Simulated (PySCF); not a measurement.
An unknown is described by computed data only.

Elements present: C, H, N, O and Si. Monoisotopic mass: 133.0379 u.

| Quantity | Value |
| --- | --- |
| Dipole | 1.02 D [CAM-B3LYP/def2-SVPD] |
| Polarisability | 98.2 au [CAM-B3LYP/def2-SVPD] |
| 13C NMR | chemical shifts (computed TMS as zero) by class: 149.7 (1 C), 119.8 (1 C), 48.6 (1 C) ppm [GIAO PBE0/pcSseg-1] |
| 1H NMR | chemical shifts (computed TMS as zero) by class: 6.18 (1 H), 5.34 (1 H), 5.26 (2 H), 5.23 (1 H), 5.16 (3 H), 3.44 (2 H), 0.38 (1 H) ppm [GIAO PBE0/pcSseg-1] |
| UV, first state | lowest singlet excitation: 6.20 eV (200 nm, f = 0.048) [TDDFT CAM-B3LYP/def2-SVPD] |
| NMR, other nuclei | isotropic shieldings of nuclei other than C and H, by class: 221 (1 N), 319 (1 O), 386 (1 Si), 394 (1 Si) ppm [GIAO PBE0/pcSseg-1] |
| Triplet | lowest triplet excitation (Tamm–Dancoff): 4.51 eV [TDA CAM-B3LYP/def2-SVPD] |
| Rotational structure | rotational constants A, B, C: 5.240, 0.625, 0.601 GHz [GFN2-xTB] |

The electronic properties come from PySCF, for the isolated species, density fitting. Levels stand in brackets. One conformer (not necessarily the lowest) at the GFN2-xTB geometry, without solvent, vibrations or thermal averaging. NMR classes are plain means over equivalent atoms (diastereotopic ones count apart unless rotation or inversion swaps them), as if these changed places fast.

Question: Which formula fits the mass and the elements?

Answer: C3H11NOSi2 (calculated 133.0379). No other formula that holds each of these elements comes within 0.0003 u with a fitting electron parity and a possible valence count.

Question: Give a SMILES that accounts for the data.

Answer: Numbering: `[CH2:1]=[CH:2][CH2:3][NH:4][SiH2:5][O:6][SiH3:7]`. Its formula, C3H11NOSi2, gives 1 degree of unsaturation: 0 rings and 1 π bond in the structure found. 3 carbons fall into 3 classes; from least to most shielded: alkene CH carbon [C2] (149.7 ppm), terminal =CH2 carbon [C1] (119.8 ppm), sp3 carbon bound to nitrogen [C3] (48.6 ppm). Hydrogen classes from least to most shielded: 1 H on an alkene CH carbon, C2 (6.18 ppm), 1 H on a terminal =CH2 carbon, C1 (5.34 ppm), 2 H on an oxygen-bound silicon, Si5 (5.26 ppm), 1 H on a terminal =CH2 carbon, C1 (5.23 ppm), 3 H on an oxygen-bound silicon, Si7 (5.16 ppm), 2 H on an sp3 carbon bound to nitrogen, C3 (3.44 ppm), 1 H on a silicon-bound nitrogen, N4 (0.38 ppm). The other shieldings belong to: 221 ppm, silicon-bound nitrogen [N4]; 319 ppm, siloxane oxygen [O6]; 386 ppm, oxygen-bound silicon [Si5]; 394 ppm, oxygen-bound silicon [Si7]. The optimised geometry has point group C1 and is an asymmetric top. Structure: `O([SiH2]NCC=C)[SiH3]`. Computed isomers that give other values at the same levels: `C=C(C)[Si@H](N)O[SiH3]` (13C chemical shifts (computed TMS as zero) by class: 153.0 (1 C), 131.2 (1 C), 23.7 (1 C) ppm); `O[SiH2]N1CC[SiH2]C1` (13C chemical shifts (computed TMS as zero) by class: 49.2 (1 C), 31.1 (1 C), 13.6 (1 C) ppm); `[SiH3]O[SiH2]NC1CC1` (13C chemical shifts (computed TMS as zero) by class: 27.4 (1 C), 9.5 (2 C) ppm). The assignments are read from this structure; whether some other isomer fits the data as well wasn't checked.

Shape of the structure used: `[CH2:1]=[CH:2][CH2:3][NH:4][SiH2:5][O:6][SiH3:7]`: C1–C2–C3–N4 -120°, C2–C3–N4–Si5 -84°, C3–N4–Si5–O6 179°, N4–Si5–O6–Si7 60°.

Wall time of the runs with 18 atoms in the input: PBE0/pcSseg-1 NMR shielding (4 runs), 32 to 61 s each; TDDFT CAM-B3LYP/def2-SVPD, 84 s. They ran on one thread of Arm Neoverse N1 or Arm Neoverse V1 (where recorded). This isn't a like-for-like benchmark. Some hosts were shared with other jobs, which can slow a run.
